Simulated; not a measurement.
Values are calculated unless marked as measured or tabulated.
Task: The table gives one normalised radial function P(r) = r R(r) (large component) of Ra47+ in [Kr] 4d5 (r in bohr). Level of theory: Dirac Kohn-Sham, exchange-only PBE, spin-unpolarised, spherical densities, finite nucleus; open shells fill j = l - 1/2 first; Fermi nuclear charge, rms radius 5.7211 fm (a radial shooting solver on a logarithmic mesh with Libxc functionals).

r	P
0.0007237	0.0000
0.00092	0.0000
0.00117	0.0000
0.001487	0.0001
0.00189	0.0002
0.002384	0.0004
0.00303	0.0008
0.003852	0.0015
0.004897	0.0029
0.006225	0.0057
0.007914	0.0110
0.01006	0.0210
0.01279	0.0392
0.01626	0.0717
0.02067	0.1279
0.02607	0.2166
0.03314	0.3584
0.04212	0.5613
0.05355	0.8188
0.06808	1.0858
0.08654	1.2596
0.11	1.1835
0.1399	0.7096
0.1778	-0.1692
0.226	-1.1948
0.2873	-1.8939
0.3624	-1.9048
0.4606	-1.3126
0.5856	-0.6002
0.7444	-0.1687
0.9464	-0.0259

Which n and l does it have? It may be an empty orbital.

Result: n = 4, l = 2: the number of nodes gives n - l - 1 = 1, the rise at small r points to l (this Dirac orbital starts outside the nucleus as r^gamma with gamma = sqrt((l + 1)^2 - (Z/c)^2) = 2.93; the j = 5/2 orbital of l + 1 starts with the same power, but with a smaller coefficient, and then steepens), and the extent must fit the shell. The curve is that of 4d5/2; the two j differ most near the nucleus, where j = l - 1/2 has the larger amplitude, and in heavy atoms j = l - 1/2 is also the more compact. 4d5/2: eigenvalue -2511.0 eV, 1 radial node at r = 0.171 bohr, <r> = 0.333 bohr, 90 % of the charge inside 0.485 bohr.

Run time: the run behind this needed 0.09 s of wall time on one thread (processor not recorded).
